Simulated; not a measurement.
The cluster Al2Te2. Charge 0, multiplicity 1. Geometry relaxed at B3LYP-D4/def2-SVP.

Cartesian coordinates in Å:
```
Al 0.436 -1.441 0.536
Al -0.436 1.443 -0.534
Te 1.951 0.505 -0.230
Te -1.951 -0.506 0.227
```

In the def2 sets Te takes a core potential; there is no spin–orbit coupling. The restricted singlet is unstable towards broken spin symmetry at other levels; at B3LYP-D4/def2-SVP this wasn't settled. The structure comes from a short search, and lower isomers may exist.

Estimate the harmonic wavenumbers at RKS B3LYP-D4/def2-SVP (unscaled). Is this a minimum?

108, 114, 146, 282, 344, 350 cm⁻¹. Yes, no mode is imaginary beyond noise. Zero-point energy 8.0 kJ/mol. Run time 31 s (4 threads of Arm Neoverse V1 on a shared host).
